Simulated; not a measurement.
All-electron atom: Bi IV in [Kr] 4d10 4f14 5s2 5p5 5d10 6s2 6p1 (not the ground configuration). All-electron calculation, scalar-relativistic Kohn-Sham, r2SCAN, spin-polarised, spherical densities, finite nucleus; open shells are filled with parallel spins first (spin-orbit coupling, left out, can overturn this in heavy ions); meta-GGA in the generalised Kohn-Sham scheme; Fermi nuclear charge, rms radius 5.5211 fm. Program: a radial shooting solver on a logarithmic mesh with Libxc functionals.

Unscreened Slater integrals over Kohn-Sham orbitals (cm^-1). They are taken over the spin-up orbitals.

integral,value
"F0(6p,6p)",83269
"F2(6p,6p)",45964
"F0(6p,6s)",90179
"G1(6p,6s)",57461
"F0(6p,5d)",100980
"F2(6p,5d)",34031
"G1(6p,5d)",12497
"G3(6p,5d)",11094
"F0(6p,5p)",103930
"F2(6p,5p)",27226
"G0(6p,5p)",4839.1
"G2(6p,5p)",6619.3
"F0(6s,6s)",100250
"F0(6s,5d)",117910
"G2(6s,5d)",23585
"F0(6s,5p)",122520
"G1(6s,5p)",10061
"F0(5d,5d)",167020
"F2(5d,5d)",87993
"F4(5d,5d)",59144
"F0(5d,5p)",184400
"F2(5d,5p)",94485
"G1(5d,5p)",116010
"G3(5d,5p)",72538
"F0(5p,5p)",209850
"F2(5p,5p)",113490

Derived for the open shells (J is the average intra-shell exchange parameter used in DFT+U). 5p: J = F2/5 = 22700 cm^-1. 6p: J = F2/5 = 9193 cm^-1.

Time and hardware: the calculation behind this took 0.35 s (wall time) on one thread (processor not recorded).
